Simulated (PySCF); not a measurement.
The 40-electron isoelectronic series, non-relativistic

Calculated with PySCF 2.14 from differences of total energies of unrestricted determinants, without spin-orbit coupling. Each ion has its own even-tempered basis scaled to its charge (17s11p8d4f3g for the first); frozen: [Ar] 3d10. Ionisation energies in eV.

```tsv
ion	configuration	UHF	LDA	PBE	PBE0	r2SCAN	MP2 (outer shells)	NIST (with spin-orbit, Breit and QED)
Sg⁶⁶⁺	[Kr] 4d4 (5D)	4644.3	4645.8	4645.4	4645.6	4644.9	4643.7	4750 ± 40 (t)
Hs⁶⁸⁺	[Kr] 4d4 (5D)	4902.1	4903.7	4903.3	4903.5	4902.7	4901.5	5020 ± 50 (t)
Ds⁷⁰⁺	[Kr] 4d4 (5D)	5166.7	5168.2	5167.8	5168.0	5167.2	5166.1	5300 ± 60 (t)
```

Question: Interpolate the row of Mt⁶⁹⁺.

Answer: configuration [Kr] 4d4 (5D); UHF 5033.3; LDA 5034.9; PBE 5034.5; PBE0 5034.7; r2SCAN 5034.0; MP2 (outer shells) 5032.7; NIST (with spin-orbit, Breit and QED) 5160 ± 50 (t).

Each ion has its own basis, which adds noise of up to about 0.1 % along the series.

NIST values marked (s) are semi-empirical, (t) theoretical. Open shells are high-spin determinants of the terms that Hund's rules give; for the heavier ions, far from LS coupling, these are not the ground levels.

All relativistic terms are absent from the calculated values; where these lie close to NIST, scalar and spin-orbit shifts of opposite sign can cancel.
